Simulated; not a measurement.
All-electron atom: Ra in [Rn] 5f0.5 7s1.5 (fractional occupations, a model configuration). Method: Dirac Kohn-Sham, PBE, spin-unpolarised, spherical densities, finite nucleus; open shells fill j = l - 1/2 first; Fermi nuclear charge, rms radius 5.7211 fm; computed with a radial shooting solver on a logarithmic mesh with Libxc functionals.

Normalised radial functions P(r) = r R(r) (large component), r in bohr:

r,5d3/2,5f5/2
0.001206,0.0001,0.0000
0.002112,0.0003,0.0000
0.003697,0.0010,0.0000
0.006524,0.0037,0.0000
0.01142,0.0140,0.0000
0.02,0.0505,0.0000
0.03501,0.1570,0.0001
0.06178,0.3599,0.0006
0.1082,0.3972,0.0025
0.1893,-0.2222,0.0058
0.3341,-0.5644,0.0056
0.585,0.6551,-0.0040
1.024,1.0872,-0.0144
1.793,0.3159,-0.0166
3.164,0.0163,-0.0168
5.539,0.0001,-0.0269
9.697,0.0000,-0.0595
17.11,0.0000,-0.1638
29.96,0.0000,-0.2173
52.45,0.0000,-0.0163

5d3/2: eigenvalue -74.247 eV, 2 radial nodes at r = 0.163, 0.454 bohr, <r> = 0.979 bohr, 90 % of the charge inside 1.44 bohr. 5f5/2: eigenvalue -0.279 eV, 1 radial node at r = 0.486 bohr, <r> = 25.8 bohr, 90 % of the charge inside 34.6 bohr.

Empty levels of this run are not shown, since the potential may be unsettled where no density lies.

Timing: the calculation behind this took 0.46 s (wall time) on one thread (processor not recorded).
